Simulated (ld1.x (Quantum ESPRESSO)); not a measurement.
**Pu ultrasoft: all-electron and pseudo phase curves**

Pu (Z = 94), ultrasoft, made with ld1.x (Quantum ESPRESSO) 7.5 (PBE, fully relativistic). Core [Xe] 4f14 5d10, reference 5f5 6s2 6p6 6d1 7s2 7p0. Waves: 6s (bound): rcut 2.20, rcutus 2.95 bohr; 7s (bound): rcut 2.20, rcutus 2.95 bohr; 6p (bound): rcut 2.25, rcutus 2.40 bohr; 7p (bound, empty): rcut 2.25, rcutus 2.40 bohr; 6d (bound): rcut 2.75, rcutus 3.05 bohr; 6d channel at 3.25 Ry: rcut 2.75, rcutus 3.05 bohr; 5f (bound): rcut 1.15, rcutus 1.20 bohr; 5f channel at 0.3 Ry: rcut 1.15, rcutus 1.20 bohr. Local part: all-electron potential smoothed inside 2.65 bohr (lloc = -2). Core correction: none. Augmentation charge: PSQ, radius 1.00 bohr.

Open shells are filled in proportion to 2j + 1 (rel_dist='average').

The phase is arctan(r·u′/u) with u = r·R(r), unwrapped; energies in Ry, scanned from -6 to 5 Ry. A pole is an energy at which the radial function vanishes at the test radius. The pseudo phase is shifted by a multiple of π to meet the all-electron one at the reference energy, and phase errors are pseudo minus all-electron; the curves can meet again beyond the range given. Levels narrower than the energy grid can be missing from the lists of poles.

**Question.** For each channel, where are the poles, and over which energies does the pseudopotential scatter like the atom?

**Answer.**

| channel | radius (bohr) | reference energy (Ry) | poles, all-electron | poles, pseudo | unbroken range about the reference energy with phases within 0.05 rad | phase error 1 Ry above the reference energy (rad) |
| --- | --- | --- | --- | --- | --- | --- |
| s | 3.28 | -0.32 | -3.78, 1.53 | -3.78, 1.53 | below 3.7 | +0.000 |
| p1/2 | 3.28 | -0.12 | -2.33, 2.46 | -2.33, 2.44 | below 4.3 | -0.001 |
| p3/2 | 3.28 | -0.07 | -1.49, 3.27 | -1.49, 3.23 | the whole range | -0.002 |
| d3/2 | 3.28 | -0.19 | 0.46 | 0.46 | the whole range | +0.003 |
| d5/2 | 3.28 | -0.15 | 0.58 | 0.59 | the whole range | +0.002 |
| f5/2 | 3.28 | -0.41 | -0.37, 3.14 | -0.37, 3.17 | below 4.8 | +0.000 |
| f7/2 | 3.28 | -0.33 | -0.28, 3.20 | -0.28, 3.23 | below 4.9 | +0.000 |

An occupied level of the Bessel-basis test differs from the generator's by 0.05 Ry, so cutoffs and ghosts were not judged.

Phases in the f7/2 channel:

```csv
E (Ry),all-electron,pseudo
-6.00,1.451,1.451
-5.74,1.448,1.448
-5.48,1.445,1.445
-5.22,1.443,1.443
-4.96,1.440,1.440
-4.70,1.436,1.436
-4.44,1.433,1.433
-4.18,1.429,1.429
-3.92,1.425,1.425
-3.66,1.420,1.420
-3.40,1.415,1.415
-3.14,1.409,1.409
-2.88,1.403,1.403
-2.62,1.396,1.396
-2.36,1.388,1.388
-2.10,1.379,1.379
-1.84,1.368,1.368
-1.58,1.354,1.354
-1.32,1.337,1.337
-1.06,1.313,1.313
-0.80,1.275,1.275
-0.54,1.165,1.165
-0.28,-1.564,-1.564
-0.02,-1.813,-1.813
0.24,-1.894,-1.894
0.50,-1.981,-1.981
0.76,-2.112,-2.112
1.02,-2.363,-2.363
1.28,-2.923,-2.921
1.54,-3.743,-3.739
1.80,-4.211,-4.208
2.06,-4.423,-4.420
2.32,-4.536,-4.534
2.58,-4.608,-4.605
2.84,-4.659,-4.656
3.10,-4.699,-4.695
3.36,-4.733,-4.729
3.62,-4.765,-4.759
3.88,-4.797,-4.789
4.14,-4.832,-4.821
4.40,-4.875,-4.857
4.66,-4.932,-4.903
4.92,-5.020,-4.967
```

The run behind this took 3.6 s of wall time on one thread (processor not recorded).
